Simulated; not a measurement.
Cartesian coordinates in Å:
```
C -0.957 0.300 -1.697
C -0.432 -0.635 -0.652
F 0.203 -1.705 -1.283
C -1.008 -0.905 0.649
C 0.122 -0.242 0.666
Si 1.504 0.571 1.574
H -1.679 -0.211 -2.339
H -0.142 0.661 -2.328
H -1.446 1.155 -1.230
H -1.798 -1.367 1.221
H 1.262 0.512 3.037
H 2.773 -0.123 1.242
H 1.595 1.988 1.140
```

Total charge 0; spin multiplicity 1.

(1) List the r2SCAN/def2-TZVPP orbital energies in eV (the Gaussian-basis code of the program). (Best estimate.)

Results:

(1) Computed: Occupied: -1791.25, -665.48, -275.66, -273.94, -273.62, -272.98, -141.72, -96.59, -96.57, -96.57, -31.02, -23.60, -19.03, -15.36, -14.98, -13.82, -12.16, -11.83, -11.04, -10.38, -9.72, -9.58, -9.16, -8.95, -8.08, -7.33, -6.72. Lowest empty: -1.67, 0.40, 0.61, 1.22, 1.47, 2.06, 2.45, 2.73.
